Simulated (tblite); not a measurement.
Write Cartesian coordinates for `N#C[C@@H]1C[SiH2][SiH2][C@@H](F)[SiH2]1` as optimised with GFN2-xTB.

```
atom  x, y, z in Å
N1    -3.7637   -0.1447   -1.1637
C2    -2.7511   -0.0642   -0.6349
C3    -1.4618    0.0451   -0.0206
C4    -0.7945    1.3500   -0.4890
Si5    0.7848    1.8014    0.4979
Si6    2.2556    0.0257    0.2610
C7     1.1411   -1.5280    0.5263
F8     0.7973   -1.5514    1.8903
Si9   -0.5085   -1.5711   -0.4466
H10   -1.6202    0.0849    1.0635
H11   -1.5199    2.1642   -0.3989
H12   -0.5627    1.2703   -1.5539
H13    0.3587    2.0577    1.8823
H14    1.2714    3.0765   -0.0447
H15    3.3525   -0.0692    1.2295
H16    2.8329   -0.1598   -1.0786
H17    1.6963   -2.4550    0.3623
H18   -0.2069   -1.6095   -1.8798
H19   -1.3112   -2.7135   -0.0099
```

Orientation and origin are arbitrary. Atoms count from 1 in this order. Si5 (SiH2 silicon) is distorted tetrahedral (angles from 106.7° to 114.7°). The 6-membered ring C3–C4–Si5–Si6–C7–Si9 has internal angles of 103.7° to 116.5°; it is puckered, 0.29 Å rms from its mean plane, widest ring torsion 71°. Si6 (SiH2 silicon) is distorted tetrahedral (angles from 103.7° to 117.2°). Si9 (SiH2 silicon) is tetrahedral (angles from 107.2° to 112.6°).

Bonds between heavy atoms (Å): N1≡C2 1.145, C2–C3 1.432, C3–C4 1.539, C4–Si5 1.916, Si5–Si6 2.318, Si6–C7 1.930, C7–F8 1.407, C7–Si9 1.916, C3–Si9 1.924.

The geometry is computed with GFN2-xTB (gas phase).

Point group: C1 (no symmetry element, even within 0.4 Å). Its GFN2-xTB frequencies are all real (lowest 47 cm⁻¹). One conformer, not necessarily the lowest (C2–C3–C4–Si5 169°, C3–C4–Si5–Si6 58°, C4–Si5–Si6–C7 -45°, Si5–Si6–C7–F8 -71°).

On Arm Neoverse V1, one thread (shared host), this took 0.68 s of wall time. That covers the optimisation of the geometry.
